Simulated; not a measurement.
Reaction (substitution at a C–Cl bond): `ClC1=N[SiH2]1` + `O[SiH3]` → `[SiH3]OC1=N[SiH2]1` + HCl

Calculated with an electronic-structure code (gas phase, PBE0-D4/def2-TZVP geometries, no zero-point term in ΔE). CCSD(T)/CBS is the MP2 limit (def2-TZVPP, def2-QZVPP) plus CCSD(T) − MP2 in def2-TZVPP, frozen cores. This one scheme is used for every species. Functionals use def2-TZVPP. B3LYP here is the variant with VWN-RPA as its local correlation; programs differ in this.

| species | B3LYP-D4 energy (Eh) |
| --- | --- |
| `ClC1=N[SiH2]1` | -843.79924 |
| `O[SiH3]` | -367.23038 |
| `[SiH3]OC1=N[SiH2]1` | -750.20073 |
| HCl | -460.83661 |

Work out ΔE.

ΔE = (-750.20073) + (-460.83661) − (-843.79924) − (-367.23038) = -0.00772 Eh = -4.8 kcal/mol. CCSD(T)/CBS gives -4.3 kcal/mol.

Largest T1 diagnostic among the species: 0.015.

The D4 term adds −1.2 kcal/mol with B3LYP and −0.7 kcal/mol with PBE0; it sums over pairs of atoms, weighted by their polarisabilities, and B3LYP, whose exchange is more repulsive, gets the larger term. From PBE to PBE0 (25 % exact exchange), in def2-TZVPP and without D4, ΔE moves by −1.0 kcal/mol. In def2-TZVPP, CCSD(T) changes the Hartree–Fock value by +1.2 kcal/mol (the triples alone add +0.3 kcal/mol) and MP2 changes it by +2.1 kcal/mol.

Wall-clock times of runs on species here (2 to 6 atoms): CCSD(T)/def2-QZVPP single point, 0.95 s; PBE0-D4/def2-TZVP vibrational analysis (3 runs), 1.5 to 61 s each. They ran on 2 threads of Arm Neoverse V2 (where recorded). Some hosts were shared, and the program was a development build.
